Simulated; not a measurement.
Values are calculated unless marked as measured or tabulated.
Effect of the nuclear size on neutral copernicium, [Rn] 5f14 6d10 7s2. Code: a radial shooting solver on a logarithmic mesh with Libxc functionals. Model: Dirac Kohn-Sham, exchange-only LDA, spin-unpolarised, spherical densities, finite nucleus; Fermi nuclear charge, rms radius 6.07 fm. The rms radius is varied about that value; shifts are against it.

| rms radius (fm) | total energy shift (eV) | density at nucleus (e/bohr^3) | 1s1/2 shift (meV) | 2s1/2 shift (meV) | 6s1/2 shift (meV) | 6p1/2 shift (meV) | 7s1/2 shift (meV) | 6d5/2 shift (meV) | 7p1/2 (empty) shift (meV) |
|---|---|---|---|---|---|---|---|---|---|
| 4.9544 | -930 | 4.204e+07 | -331000 | -70600 | -352 | -45.9 | -34.3 | 13.9 | 1.56 |
| 5.7984 | -229 | 3.634e+07 | -81500 | -17400 | -86.5 | -11.3 | -8.41 | 3.42 | 0.382 |
| 6.0716 | 0 | 3.482e+07 | 0.000 | 0.000 | 0.000 | 0.000 | 0.000 | 0.000 | 0.000 |
| 6.3873 | 265 | 3.322e+07 | 94500 | 20100 | 100 | 13.2 | 9.73 | -3.97 | -0.442 |
| 6.8488 | 655 | 3.113e+07 | 233000 | 49600 | 247 | 32.7 | 24.0 | -9.81 | -1.09 |

Slopes of the eigenvalues against <r^2> in GHz/fm^2, as finite differences over the two radii next to the reference (eigenvalue slopes, not the field-shift constants of lines): 1s1/2 5930000, 2s1/2 1260000, 6s1/2 6290, 6p1/2 827, 7s1/2 611, 6d5/2 -249, 7p1/2 (empty) -27.8.

Time and hardware: 5 timed runs behind this needed 0.2 to 0.22 s of wall time each (median 0.2 s), on one thread of AMD EPYC 7R43. The hosts were shared with other jobs, which can slow a run.
